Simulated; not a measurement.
# What each rung costs, and what it gives

The pair of K⁺ (SMILES [K+], atom 1) and CH$_{2}$F$_{2}$ (SMILES FCF, atoms 2–6), both closed shells, in one local arrangement (a lower one may exist), relaxed at PBE0-D4/def2-TZVP:

K1  (0.089, 0.334, -2.729)
F2  (0.113, -1.054, -0.309)
C3  (-0.021, -0.078, 0.641)
F4  (-0.101, 1.098, -0.053)
H5  (-0.951, -0.235, 1.185)
H6  (0.872, -0.064, 1.265)
(Å)

Interaction energies are counterpoise-corrected; the time is that of the whole pair.

Basis: as named in each row; cores frozen in the correlated methods. The outer core shell of Li, Na, Mg and K is correlated. The def2 sets are not built for correlating such inner shells, so the correlated values are less sure here. B3LYP uses VWN-RPA correlation. Extrapolation: Hartree–Fock as exp(−7.88 √X), correlation as X^−2.97.

Times are rough, for one single point on 4 threads of a shared host (Arm Neoverse V1).

The estimate by CCSD(T) at an estimated basis limit (MP2 extrapolated from triple and quadruple zeta, plus CCSD(T) − MP2 in triple zeta) is -0.624 eV.

| method | basis | time (s) | interaction energy (eV) | method less estimate |
| --- | --- | --- | --- | --- |
| HF | STO-3G | under 1 | -0.468 | 0.156 |
| PBE-D4 | STO-3G | under 1 | -0.720 | -0.096 |
| SPW92 | def2-SVP | under 1 | -0.696 | -0.072 |
| PBE-D4 | def2-SVP | under 1 | -0.611 | 0.013 |
| B3LYP-D4 | 6-31G | under 1 | -0.705 | -0.080 |
| PBE0-D4 | def2-SVP | under 1 | -0.634 | -0.010 |
| CCSD(T) | def2-SVP | 2 | -0.595 | 0.030 |
| PBE-D4 | def2-TZVPPD | 2 | -0.578 | 0.046 |
| revPBE-D4 | def2-TZVPPD | 2 | -0.526 | 0.098 |
| BLYP-D4 | def2-TZVPPD | 2 | -0.572 | 0.052 |
| PBE0-D4 | def2-TZVPPD | 2 | -0.601 | 0.023 |
| B3LYP-D4 | def2-TZVPPD | 2 | -0.608 | 0.017 |
| HSE06-D4 | def2-TZVPPD | 2 | -0.601 | 0.023 |
| r2SCAN-D4 | def2-TZVPPD | 4 | -0.600 | 0.025 |
| B2PLYP | def2-TZVPPD | 4 | -0.592 | 0.032 |
| wB97M-V | def2-SVP | 4 | -0.653 | -0.029 |
| wB97X-V | def2-TZVPPD | 6 | -0.618 | 0.006 |
| MP2 | def2-QZVPPD | 8 | -0.615 | 0.010 |
| wB97M-V | def2-TZVPPD | 8 | -0.617 | 0.007 |
| B97M-V | def2-TZVPPD | 8 | -0.599 | 0.025 |
| CCSD(T) | def2-TZVPPD | 48 | -0.591 | 0.033 |

T1 diagnostic: at most 0.013.
